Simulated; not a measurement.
The gradient vanishes at this geometry of SiCF4, here with two F atoms bridging Si and C.

```xyz
6

Si     0.0000    -0.6769    -1.3520
C      0.0000    -0.3359     1.4012
F      0.0000     0.8859    -1.8166
F      0.0000     0.9141     1.6201
F      1.1714    -0.3936     0.0736
F     -1.1714    -0.3936     0.0736
```
Charge 0, spin multiplicity 1.

### Question
A frequency calculation with PBE-D3(BJ)/def2-TZVP, restricted as run follows. What does it show?

### Answer
First-order saddle, 203i cm⁻¹. Modes (cm⁻¹): 203i, 56, 207, 264, 319, 328, 381, 480, 508, 621, 805, 1267. The lowest imaginary mode moves mainly C2, F5, F6, Si1. Stepping along it and relaxing lowers the energy by 19.8 kcal/mol: it ends as a complex of F2Si + CF2 (closest contact C2···F5 3.2 Å), and the point group is then Cs (very flat minimum (lowest mode 16 cm⁻¹; its symmetry is not resolved)). The finite-difference Hessian keeps the D3 coordination weights fixed. Another start of this set ends 33.1 kcal/mol lower than the final point (F[C][Si](F)(F)F; Cs).  At the end point: Distances between the pieces and their soft modes are only loosely converged.
